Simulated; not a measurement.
Exchange energies: the exact (Fock) value of the Kohn-Sham orbitals and density-functional approximations, in hartree. Species: Hs+ [Rn] 5f14 6d5 7s2; Am [Rn] 5f7 7s2; Mn2+ [Ar] 3d5; Cd [Kr] 4d10 5s2; P4+ [Ne] 3s1. All-electron calculation, non-relativistic Kohn-Sham, LDA (Slater exchange, Perdew-Wang correlation), spin-polarised, spherical densities, point nucleus. Program: a radial shooting solver on a logarithmic mesh with Libxc functionals. Every spin shell is full or empty, so the densities are truly spherical. Functionals are evaluated on that one density, not self-consistently.

functional       Hs+        Am      Mn2+        Cd       P4+
exact       -560.999  -454.658  -50.5700  -148.688  -21.2564
LDA          -542.39   -438.72   -47.273   -141.44   -19.480
PBE          -559.13   -453.20   -50.382   -148.13   -21.130
OPTX         -573.54   -464.22   -50.860   -150.52   -21.258
WC           -557.91   -452.09   -49.997   -147.47   -20.894
G96          -563.65   -456.86   -50.739   -149.27   -21.278
EV93         -557.72   -452.18   -50.869   -148.35   -21.560
APBE         -562.01   -455.68   -50.876   -149.24   -21.379
TPSS         -558.19   -452.57   -50.656   -148.35   -21.309
revTPSS      -556.04   -450.66   -50.286   -147.40   -21.170
r2SCAN       -559.57   -453.67   -50.606   -148.60   -21.266
MS2          -557.13   -451.64   -50.510   -147.89   -21.284
TASK         -551.91   -446.89   -49.213   -145.36   -20.669
MVS          -561.07   -454.83   -50.566   -148.83   -21.207

Timing: 5 timed runs behind this took 0.17 to 0.51 s of wall time each (median 0.31 s), on one thread (processor not recorded).
